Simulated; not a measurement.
Md LXXXVII, 15 electrons, occupied as [Ne] 3s2 3p3 (the NIST ground configuration). Calculated with a radial shooting solver on a logarithmic mesh with Libxc functionals: scalar-relativistic Kohn-Sham, LDA (Slater exchange, VWN5 correlation), spin-polarised, spherical densities, finite nucleus; open shells are filled with parallel spins first (spin-orbit coupling, left out, can overturn this in heavy ions); Fermi nuclear charge, rms radius 5.89 fm (estimated from 0.836 A^(1/3) + 0.57 fm). Some entries of the table are withheld. Estimate them.

| orbital | occ. | eigenvalue (hartree) | <r^2> (bohr^2) |
|---|---|---|---|
| 1s up | 1 | -5687.212 | 0.0001988 |
| 1s down | 1 | -5686.521 | 0.0001988 |
| 2s up | 1 | -1347.989 | 0.002881 |
| 2s down | 1 | -1347.413 | 0.002880 |
| 2p up | 3 | (1) | 0.002701 |
| 2p down | 3 | (2) | 0.002699 |
| 3s up | 1 | -538.8510 | (3) |
| 3s down | 1 | -536.9953 | (4) |
| 3p up | 3 | -479.6695 | 0.01790 |
| 3p down | 0 | -477.8279 | 0.01793 |

Answer. 
(1) 2p up eigenvalue (hartree): -1140.709
(2) 2p down eigenvalue (hartree): -1139.994
(3) 3s up <r^2> (bohr^2): 0.01670
(4) 3s down <r^2> (bohr^2): 0.01671

Timing: the calculation behind this took 0.11 s (wall time) on one thread (processor not recorded).
